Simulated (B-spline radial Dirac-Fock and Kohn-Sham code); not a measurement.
Electron momentum distribution of Fm⁶⁷⁺: Compton profiles

System: Fm⁶⁷⁺, configuration [Ar] 3d10 4s2 4p3.

The run's input, task.json:

```json
{"items": [{
  "Z": 100,
  "q": 67,
  "cfg": [[1, 0, 2], [2, 0, 2], [2, 1, 6], [3, 0, 2], [3, 1, 6], [3, 2, 10], [4, 0, 2], [4, 1, 3]],
  "A": 257,
  "rrms": 5.8852,
  "do": ["scatter"],
  "s": [0.0, 0.05, 0.1, 0.15, 0.2, 0.25, 0.3, 0.35, 0.4, 0.45, 0.5, 0.6, 0.7, 0.8, 0.9, 1.0, 1.1, 1.2, 1.4, 1.6, 1.8, 2.0, 2.5, 3.0, 3.5, 4.0, 5.0, 6.0],
  "pz": [0, 0.1, 0.2, 0.3, 0.4, 0.5, 0.6, 0.8, 1.0, 1.2, 1.4, 1.6, 1.8, 2.0, 2.5, 3.0, 4.0, 5.0, 7.0, 10.0, 15.0, 20.0, 30.0, 40.0, 60.0, 100.0],
  "hv_scatter": [1000, 8047.8, 17479.3, 20000, 50000, 100000, 200000, 500000]
}]}
```

Run with: `python xray_run.py task.json out`

Calculated with a radial finite-basis atomic code, using the impulse approximation on Dirac-Fock orbitals of the configuration average with a finite nucleus. pz is in atomic units of momentum; subshell profiles are per electron, for a selection of subshells; open shells are spread over both j values by their weights.

```csv
pz,J total,J 1s1/2,J 2p3/2,J 4s1/2,J 4p3/2
0,0.9823,0.00647,0.0138,0.0845,0.0581
0.5,0.9802,0.00647,0.0138,0.0836,0.0581
0.6,0.9793,0.00647,0.0138,0.0832,0.0581
0.8,0.9769,0.00647,0.0138,0.0823,0.0581
1,0.9739,0.00647,0.0138,0.0810,0.0581
1.2,0.9702,0.00646,0.0138,0.0795,0.0581
1.4,0.9658,0.00646,0.0138,0.0778,0.0580
1.6,0.9609,0.00646,0.0138,0.0758,0.0579
1.8,0.9553,0.00646,0.0138,0.0737,0.0578
2,0.9491,0.00646,0.0138,0.0713,0.0576
2.5,0.9313,0.00646,0.0138,0.0649,0.0569
3,0.9104,0.00645,0.0138,0.0579,0.0557
4,0.8611,0.00644,0.0138,0.0436,0.0516
5,0.8059,0.00643,0.0138,0.0309,0.0452
7,0.6958,0.00640,0.0137,0.0157,0.0286
10,0.5659,0.00633,0.0136,0.0117,0.0105
15,0.4090,0.00616,0.0129,0.00755,0.00642
20,0.2761,0.00594,0.0116,0.00220,0.00403
30,0.1274,0.00538,0.00793,0.00126,0.000589
40,0.06621,0.00471,0.00464,0.000558,0.000487
60,0.02317,0.00337,0.00132,5.39e-05,0.000203
100,0.005911,0.00154,0.000122,3.42e-05,1.81e-05
```

J(0) = 0.9823. The 4s1/2 subshell gives the largest part, 17 %.

Mean momentum ⟨p⟩ by subshell (a.u.): 1s1/2 132, 2s1/2 46.9, 2p1/2 60.3, 2p3/2 45.7, 3s1/2 23.4, 3p1/2 27.6, 3p3/2 23.4, 3d3/2 27.9, 3d5/2 26.7, 4s1/2 14.4, 4p1/2 16.2, 4p3/2 14.6.
